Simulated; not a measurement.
C3H6FSb, SMILES `C=[C](F)[SbH][CH3]`, relaxed with RKS PBE-D4/def2-SVP in the Gaussian-basis code of the program from a rough embedded geometry. The force threshold is 0.03 eV/Å; the program also tests the step.

The species carries charge 0 and has multiplicity 1. Sb: def2 effective core potential.

Start:

```xyz
11

C     0.609    0.354    1.813
C     0.131    1.072    0.765
F     0.701    2.253    0.399
Sb   -1.426    0.326   -0.394
C    -0.260   -1.217   -1.279
H     1.399    0.795    2.429
H     0.122   -0.535    2.127
H    -1.120    1.451   -1.712
H    -0.053   -2.014   -0.454
H     0.697   -0.796   -1.588
H    -0.802   -1.691   -2.105
```

Question: How much energy does the relaxation release, and in how many steps? (Best estimate.)

Answer: the program gave: 34.75 kJ/mol, in 25 steps, 3 of them rejected.

Question: Which bonds change most? (An estimate is asked.)

Answer: the program gave: C2–Sb4 from 2.079 to 2.190 Å; Sb4–C5 from 2.128 to 2.195 Å; C5–H9 from 1.166 to 1.107 Å; C1–H7 from 1.061 to 1.098 Å.

Question: Give the relaxed structure. (An estimate is asked.)

Answer: The calculation gave: 
```xyz
11

C     0.466    0.789    2.193
C     0.330    0.675    0.861
F     1.338    1.064    0.045
Sb   -1.427   -0.153   -0.150
C    -0.197   -1.197   -1.639
H     1.387    1.208    2.631
H    -0.342    0.469    2.863
H    -1.571    1.256   -1.159
H     0.131   -2.167   -1.219
H     0.681   -0.569   -1.873
H    -0.796   -1.375   -2.553
```
